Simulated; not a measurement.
Cost and result up the ladder for trans-TcCl(PEt3)(CO)4 (C₁₀H₁₅ClO₄PTc) (32 atoms). Charge 0, multiplicity 1. Geometry: r2SCAN-D4/def2-SVP.

```csv
atom,x (Å),y (Å),z (Å)
C1,-0.190,1.072,1.393
C2,-1.667,1.367,1.624
C3,-0.550,-1.761,0.799
C4,-0.272,-2.056,2.269
C5,1.974,-0.445,0.245
C6,2.799,0.821,0.033
C7,-2.549,0.291,-1.524
C8,1.118,0.307,-2.971
C9,-0.511,2.231,-1.752
C10,-0.799,-1.639,-2.516
Cl11,-1.549,0.809,-4.364
O12,-3.665,0.288,-1.255
O13,2.115,0.315,-3.539
O14,-0.417,3.356,-1.539
O15,-0.872,-2.759,-2.762
P16,0.146,-0.196,0.089
Tc17,-0.656,0.288,-2.094
H18,0.300,0.733,2.324
H19,0.337,1.989,1.079
H20,-2.240,0.460,1.874
H21,-1.793,2.078,2.456
H22,-2.132,1.819,0.735
H23,-0.164,-2.568,0.152
H24,-1.637,-1.726,0.605
H25,0.806,-2.089,2.494
H26,-0.732,-1.308,2.933
H27,-0.690,-3.037,2.545
H28,2.187,-0.879,1.237
H29,2.234,-1.213,-0.504
H30,2.658,1.541,0.854
H31,3.872,0.579,-0.010
H32,2.540,1.331,-0.909
```

The program on 2 threads of AMD EPYC 7R13 on a shared host and a share (18 GiB) of an NVIDIA H100 80GB HBM3. Times are rough, and most runs start from the orbitals of an earlier one. PBE0-D4/def2-TZVP serves as the yardstick here, not as an exact answer. Differences are given only for rows in sets of like size (and for xTB, whose basis is part of the method), since another set adds its own error. Binding counts from free atoms at the same level (C triplet, Cl doublet, O triplet, P quartet, Tc sextet, H doublet; other spins of the atoms weren't run), without zero-point energy or a counterpoise term.

In the def2 sets Tc takes a core potential; there is no spin–orbit coupling. HSE06 is defined as in plane-wave codes, on full-range PBE exchange. Correlated methods freeze 24 core orbitals; core or outer-core shells of Tc are correlated, in sets that lack core-valence functions. The rows differ in basis, and correlated rows in double-zeta sets carry the largest basis error. Single mean-field runs in def2-TZVP are fitted with def2-universal-jkfit. No other spin state of charge 0 was run. Another isomer (singlet) lies 0.46 eV lower at PBE0-D4/def2-TZVP; other spin states weren't run for this one.

Correlated methods converge slowly with the basis, most of all in double-zeta sets.

```csv
level,functions,wall time,binding energy per atom (eV),difference from PBE0-D4/def2-TZVP (eV),remarks
PBE-D4/def2-SVP,338,2.8 s,4.76,–,–
PBE0-D4/def2-TZVP,638,3.2 s,4.56,0.00,–
MP2/def2-SVP,338,3.3 s,4.45,–,test for broken spin undecided
PBE0-D4/def2-SVP,338,3.7 s,4.61,–,–
r2SCAN-D4/def2-TZVP,638,4.2 s,4.56,0.00,–
PBE-D4/def2-TZVP (with forces),638,4.7 s,4.71,0.15,–
HSE06-D4/def2-TZVP,638,5 s,4.57,0.00,–
```
